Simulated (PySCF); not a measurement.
## How the electrostatic solvation energy scales with the dielectric constant

System: CH$_{4}$BCl$_{3}$O (SMILES CO.ClB(Cl)Cl), singlet, geometry from GFN2-xTB. Level: M062X/6-31G run with PySCF. Sums are taken with unrounded values, so a last digit can differ.

IEF-PCM at a fixed geometry gives E(solvent) - E(gas) = -13.34 kcal/mol in water (ε = 78.3553). Other solvents: methanol (ε = 32.613), tetrahydrofuran (ε = 7.4257).

Task: Estimate the other solvents by scaling with f(ε) = (ε - 1)/(2ε + 1) (Onsager, for a dipole).

Result: f = 0.4905 for water; each estimate is -13.34 × f(ε)/0.4905.
| solvent | f(ε) | estimate (kcal/mol) | IEF-PCM run (kcal/mol) |
|---|---|---|---|
| methanol | 0.4774 | -12.98 | -12.95 |
| tetrahydrofuran | 0.4054 | -11.02 | -10.89 |
The scaling leaves out higher multipoles, the cavity's shape and the solute's polarisation. Cavity and dispersion terms are in neither column.
